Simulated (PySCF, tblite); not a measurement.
Isomers of C8H10NP, one GFN2-xTB conformer each. Single-point energies are computed at PBE0/pcSseg-1 (PySCF, gas phase, no added dispersion term), electronic only.

| SMILES | GFN2-xTB relative energy (kJ/mol) |
| --- | --- |
| C=P1(c2ccncc2)CC1 | 235.4 |
| CN=P12C=CC(C=C1)C=C2 | 134.1 |
| C=Cc1cpcn1C1CC1 | 53.5 |
| Cc1cpcc(C2CC2)n1 | 14.7 |
| Cc1ccnc(C2CC2)p1 | 25.0 |
| c1ccc(PC2CC2)nc1 | 34.4 |
| c1cc(P2CCC2)ccn1 | 0.0 |
| Cc1cpcnc1C1CC1 | 26.8 |

Conformers: `[CH2:1]=[P:2]1([c:3]2[cH:4][cH:5][n:6][cH:7][cH:8]2)[CH2:9][CH2:10]1` with C1–P2–C3–C4 -87°; `[CH2:1]=[CH:2][c:3]1[cH:4][p:5][cH:6][n:7]1[CH:8]1[CH2:9][CH2:10]1` with C1–C2–C3–C4 9°, C6–N7–C8–C9 -114°; `[CH3:1][c:2]1[cH:3][p:4][cH:5][c:6]([CH:7]2[CH2:8][CH2:9]2)[n:10]1` with C5–C6–C7–C8 -145°; `[CH3:1][c:2]1[cH:3][cH:4][n:5][c:6]([CH:7]2[CH2:8][CH2:9]2)[p:10]1` with N5–C6–C7–C8 34°; `[cH:1]1[cH:2][cH:3][c:4]([PH:5][CH:6]2[CH2:7][CH2:8]2)[n:9][cH:10]1` with C3–C4–P5–C6 -60°, C4–P5–C6–C7 100°; `[cH:1]1[cH:2][c:3]([P:4]2[CH2:5][CH2:6][CH2:7]2)[cH:8][cH:9][n:10]1` with C2–C3–P4–C5 55°, C3–P4–C5–C6 81°, P4–C5–C6–C7 19°, C5–C6–C7–P4 -19°, C3–P4–C7–C6 -81°; `[CH3:1][c:2]1[cH:3][p:4][cH:5][n:6][c:7]1[CH:8]1[CH2:9][CH2:10]1` with N6–C7–C8–C9 33°.

Q: What does PBE0/pcSseg-1 give for the same structures?

A: 
```csv
SMILES,PBE0/pcSseg-1 E (Eh),PBE0/pcSseg-1 (kJ/mol),GFN2-xTB (kJ/mol),point group
c1cc(P2CCC2)ccn1,-706.32236,0.0,0.0,Cs
Cc1cpcc(C2CC2)n1,-706.31799,11.5,14.7,–
Cc1ccnc(C2CC2)p1,-706.31285,25.0,25.0,near Cs
Cc1cpcnc1C1CC1,-706.31027,31.8,26.8,–
c1ccc(PC2CC2)nc1,-706.30723,39.7,34.4,C1
C=Cc1cpcn1C1CC1,-706.29013,84.6,53.5,C1
C=P1(c2ccncc2)CC1,-706.24004,216.2,235.4,–
CN=P12C=CC(C=C1)C=C2,-706.23494,229.5,134.1,Cs
```

Both levels put the same isomer lowest; measured from each level's own lowest isomer, the values differ by up to 95.4 kJ/mol (CN=P12C=CC(C=C1)C=C2: 134.1 against 229.5). As drawn, the lowest has an aromatic ring and a four-membered ring, which the highest lacks; the highest has a C=C bond outside aromatic rings, which the lowest lacks. Neighbours about 10 kJ/mol apart or less (Cc1ccnc(C2CC2)p1 and Cc1cpcnc1C1CC1; Cc1cpcnc1C1CC1 and c1ccc(PC2CC2)nc1) can change places with a better method, another conformer or zero-point energy.

Q: Which frontier levels, dipoles and rotational constants go with these structures?

A: 
| SMILES | HOMO (eV, PBE0/pcSseg-1) | LUMO (eV) | dipole (D) | A, B, C (MHz) |
| --- | --- | --- | --- | --- |
| c1cc(P2CCC2)ccn1 | -6.65 | -0.94 | 2.59 | 2597, 788.0, 722.6 |
| Cc1cpcc(C2CC2)n1 | -7.18 | -1.84 | 0.34 | 1849, 900.8, 638.2 |
| Cc1ccnc(C2CC2)p1 | -6.81 | -1.58 | 1.46 | 2772, 764.7, 631.1 |
| Cc1cpcnc1C1CC1 | -6.77 | -1.60 | 2.47 | 2062, 882.8, 651.9 |
| c1ccc(PC2CC2)nc1 | -6.68 | -0.83 | 2.57 | 2866, 676.8, 587.9 |
| C=Cc1cpcn1C1CC1 | -5.95 | -0.82 | 3.84 | 1436, 1136, 662.1 |
| C=P1(c2ccncc2)CC1 | -5.73 | -1.47 | 1.91 | 2603, 710.6, 695.0 |
| CN=P12C=CC(C=C1)C=C2 | -5.89 | -1.01 | 3.61 | 2485, 962.7, 950.7 |

Q: What happens when harmonic zero-point energies from GFN2-xTB frequencies are added?

A: 
```json
{"SMILES": "c1cc(P2CCC2)ccn1", "ZPE (kJ/mol)": "416.8", "electronic (kJ/mol)": "0.0", "with ZPE (kJ/mol)": "0.0"}
{"SMILES": "Cc1cpcc(C2CC2)n1", "ZPE (kJ/mol)": "415.6", "electronic (kJ/mol)": "11.5", "with ZPE (kJ/mol)": "10.2"}
{"SMILES": "Cc1ccnc(C2CC2)p1", "ZPE (kJ/mol)": "415.7", "electronic (kJ/mol)": "25.0", "with ZPE (kJ/mol)": "23.8"}
{"SMILES": "Cc1cpcnc1C1CC1", "ZPE (kJ/mol)": "417.0", "electronic (kJ/mol)": "31.8", "with ZPE (kJ/mol)": "32.0"}
{"SMILES": "c1ccc(PC2CC2)nc1", "ZPE (kJ/mol)": "409.8", "electronic (kJ/mol)": "39.7", "with ZPE (kJ/mol)": "32.7"}
{"SMILES": "C=Cc1cpcn1C1CC1", "ZPE (kJ/mol)": "416.2", "electronic (kJ/mol)": "84.6", "with ZPE (kJ/mol)": "84.0"}
{"SMILES": "C=P1(c2ccncc2)CC1", "ZPE (kJ/mol)": "402.0", "electronic (kJ/mol)": "216.2", "with ZPE (kJ/mol)": "201.3"}
{"SMILES": "CN=P12C=CC(C=C1)C=C2", "ZPE (kJ/mol)": "409.0", "electronic (kJ/mol)": "229.5", "with ZPE (kJ/mol)": "221.7"}
```

The zero-point energies span 15.0 kJ/mol. The order is unchanged.

Wall-clock times with 20 atoms in the input, where recorded: PBE0/pcSseg-1 NMR shielding in PySCF (8 runs), 44 s to 2.5 min each. They ran on one thread of various Arm Neoverse and Intel Xeon processors (where recorded). The times give a sense of scale. Some hosts were shared with other jobs, which can slow a run.
